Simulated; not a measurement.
Problem. Charge is removed step by step from the 6s down level of the radium ion Ra3+, starting from [Xe] 4f14 5d10 6s(up 1, down 1) 6p5. Level of theory: scalar-relativistic Kohn-Sham, PBEsol, spin-polarised, spherical densities, point nucleus; open shells are filled with parallel spins first (spin-orbit coupling, left out, can overturn this in heavy ions) (a radial shooting solver on a logarithmic mesh with Libxc functionals). At the starting occupation the eigenvalue is -58.127 eV. Estimate the energy to remove one whole electron from this level, the eigenvalue at the end, and how far E(n) bends from a straight line.

Solution. Delta-SCF 64.155 eV; final eigenvalue -70.298 eV; the deviation from the straight line is -1.521 eV at 0.5 electron removed, the largest on the grid computed. Slater's transition state (half an electron removed) gives 64.167 eV. Integrating minus the eigenvalue over the occupation (Janak's theorem) gives 64.182 eV. In this scalar-relativistic scheme the density is built from large components alone, so the theorem holds only approximately. The mean slope of the eigenvalue, de/dn, is 12.2 eV per electron.

Cost: 9 timed runs behind this needed 0.31 to 0.32 s of wall time each (median 0.31 s), on one thread (processor not recorded).
